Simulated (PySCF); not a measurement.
Here is a job for PySCF: the CF2I+ cation as a singlet, with the bond between C and the first F stretched to 1.8 times its length. Other spin states were not tried.
```python
from pyscf import gto, scf, mcscf
import numpy

mol = gto.M(
    atom='''
F    -2.52100868   -1.81942402   -0.00569546
C    -1.22784676    0.04332652   -0.00785866
F    -1.87146948    1.12624988   -0.01777801
I     0.78729691   -0.02778102    0.00503898
''',
    basis='def2-svp',
    ecp={'I': 'def2-svp'},
    charge=1,
    verbose=4,
)

mf = scf.RHF(mol)
mf.kernel()
mc = mcscf.CASSCF(mf, 5, 4)
mc.fix_spin_(ss=0.0)
mc = mc.state_average_([0.5, 0.5])
mc.kernel()
```

### Question
Predict the total energy of the lowest singlet state from PySCF with SA2-CASSCF(4,5)/def2-SVP.

### Answer
-532.711005 Ha

### Question
Estimate the SCF-reference HOMO-LUMO gap that SA2-CASSCF(4,5)/def2-SVP returns for this input.

### Answer
9.07 eV

### Question
What is the computed number of basis functions (SA2-CASSCF(4,5)/def2-SVP)?

### Answer
68

### Question
What is the computed SCF-reference Mulliken (on the basis functions themselves) charges in atom order (SA2-CASSCF(4,5)/def2-SVP)?

### Answer
F1 -0.12, C2 0.48, F3 -0.02, I4 0.66

### Question
What is the computed nuclear repulsion energy (SA2-CASSCF(4,5)/def2-SVP)?

### Answer
161.5836 Eh

### Question
Estimate the SCF-reference HOMO energy that SA2-CASSCF(4,5)/def2-SVP returns for this input.

### Answer
-17.75 eV

### Question
Roughly what does it cost on one core?

### Answer
very roughly 21 core-seconds.
